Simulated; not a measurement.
Ta(NEt)(OSiH3)3 (C₂H₁₄NO₃Si₃Ta). The state is a singlet with charge 0. Geometry r2SCAN-D4/def2-SVP.

```xyz
24

Ta   -0.141   -0.597    0.735
N    -0.180    0.818   -0.347
C    -0.168    1.913   -1.261
C     0.670    1.624   -2.505
H    -1.205    2.157   -1.564
H     0.221    2.818   -0.755
H     0.664    2.484   -3.193
H     1.715    1.411   -2.228
H     0.276    0.747   -3.042
O     1.239   -1.778    0.098
Si    2.471   -2.167   -0.960
H     2.859   -3.591   -0.747
H     3.651   -1.289   -0.706
H     2.014   -1.984   -2.369
O    -1.864   -1.452    0.652
Si   -3.420   -1.646    0.081
H    -4.262   -2.245    1.157
H    -3.407   -2.555   -1.103
H    -3.992   -0.324   -0.316
O     0.248    0.027    2.515
Si    0.578    1.157    3.696
H     1.860    0.800    4.370
H    -0.525    1.156    4.700
H     0.698    2.517    3.093
```

In the def2 sets Ta takes a core potential; there is no spin–orbit coupling. Single mean-field runs in def2-TZVP are fitted with def2-universal-jkfit.

(1) Estimate the orbital energies around the gap (eV) with BLYP-D4/def2-TZVP, r2SCAN-D4/def2-TZVP, PBE0-D4/def2-SVP, PBE0-D4/def2-TZVP, ωB97M-V/def2-TZVP.

Results:

(1) 
| orbital | BLYP-D4/def2-TZVP | r2SCAN-D4/def2-TZVP | PBE0-D4/def2-SVP | PBE0-D4/def2-TZVP | ωB97M-V/def2-TZVP |
| --- | --- | --- | --- | --- | --- |
| HOMO−5 | -7.60 | -8.04 | -9.04 | -9.11 | -11.43 |
| HOMO−4 | -7.36 | -7.81 | -8.80 | -8.88 | -11.21 |
| HOMO−3 | -7.36 | -7.81 | -8.79 | -8.88 | -11.21 |
| HOMO−2 | -7.26 | -7.72 | -8.71 | -8.78 | -11.09 |
| HOMO−1 | -5.70 | -6.09 | -7.10 | -7.10 | -9.37 |
| HOMO | -5.64 | -6.02 | -7.02 | -7.03 | -9.30 |
| LUMO | -1.16 | -0.99 | -0.26 | -0.49 | 0.93 |
| LUMO+1 | -1.06 | -0.92 | -0.24 | -0.28 | 1.72 |
| LUMO+2 | -0.96 | -0.89 | -0.13 | -0.18 | 1.83 |
| LUMO+3 | -0.46 | -0.22 | 0.60 | 0.28 | 2.00 |
| LUMO+4 | -0.44 | -0.20 | 0.72 | 0.30 | 2.02 |
| LUMO+5 | -0.27 | -0.05 | 0.75 | 0.48 | 2.11 |

Wall time of the runs with 24 atoms in the input: BLYP-D4/def2-TZVP single point, 4.2 s; PBE0-D4/def2-SVP single point, 4.5 s; PBE0-D4/def2-TZVP single point, 5.5 s; r2SCAN-D4/def2-TZVP single point, 8.5 s; wB97M-V/def2-TZVP single point, 8.5 s. They ran on one NVIDIA H100 GPU, with 2 threads of AMD EPYC 7R13. Launch command: `dft run in.yaml --threads 2 --pin off --events-out ev --progress --plain --max-ram 22528MiB --backend cuda --devices 0, --max-vram 18GiB`. Each time covers all that its run computed. The hosts and some GPUs were shared, and the program was a development build.
